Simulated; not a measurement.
Calculated with an electronic-structure code (gas phase, PBE0-D4/def2-TZVP geometries, no zero-point term in ΔE). CCSD(T)/CBS adds triple-zeta CCSD(T) − MP2 to the extrapolated MP2 energy (def2 sets, frozen cores). This one scheme is used for every species. DFT in def2-TZVPP. For Ga outer-core shells are correlated without core-valence functions, which leaves a few kJ/mol of doubt a bond. Scalar relativity is left out up to krypton. Each species was taken in one conformer, which may not be the lowest.

`[NH2][Al]([AlH2])[GaH2]` + `B1CN1` → `[GaH2][N]1BC1` + `[NH2][AlH][AlH2]`  (cleavage of the Ga–Al bond)

```tsv
level	ΔE (kJ/mol)	difference from CCSD(T)/CBS
LDA (SPW92)	-29.5	17.0
r2SCAN-D4	-43.7	2.8
PBE0-D4	-33.0	13.5
r2SCAN0-D4	-42.9	3.6
BHLYP-D4	-48.8	-2.3
PBE-QIDH	-45.5	1.0
PBE	-28.1	18.4
revPBE	-28.4	18.1
r2SCANh	-43.0	3.5
r2SCAN0	-42.6	3.9
HF/def2-SVP	-57.6	-11.1
MP2/def2-TZVPP	-60.5	-14.0
SCS-MP2/def2-TZVPP	-60.9	-14.4
HF/def2-QZVPP	-60.2	-13.7
MP2/CBS(def2)	-56.7	-10.2
CCSD/CBS(def2)	-46.7	-0.2
CCSD(T)/CBS	-46.5	0
```

Largest T1 diagnostic among the species: 0.014.

Leaving LDA and LC-ωPBE aside and taking each functional with its dispersion term where it has one, the values, not all of them listed here, spread over 25.9 kJ/mol, from B97M-V to PBE-D4. From PBE to PBE0 (25 % exact exchange), in def2-TZVPP and without D4, ΔE moves by −3.8 kJ/mol.

CCSD(T)/CBS has its own doubt, a few kJ/mol and more with outer-core shells, so smaller differences from it don't rank the levels.

Wall-clock times of runs on species here (7 to 10 atoms): PBE-D4/def2-TZVPP single point (4 runs), 1 to 3.7 s each on 2 to 4 threads; CCSD(T)/def2-SVP single point (4 runs), 0.65 to 7.5 s each on 2 to 4 threads; MP2/def2-QZVPP single point (3 runs), 13 to 29 s each on 2 to 4 threads; CCSD(T)/def2-QZVPP single point, 8.6 min on 2 threads. They ran on Arm Neoverse V1 or Intel Xeon Platinum 8581C. The hosts were shared, and the program was a development build.
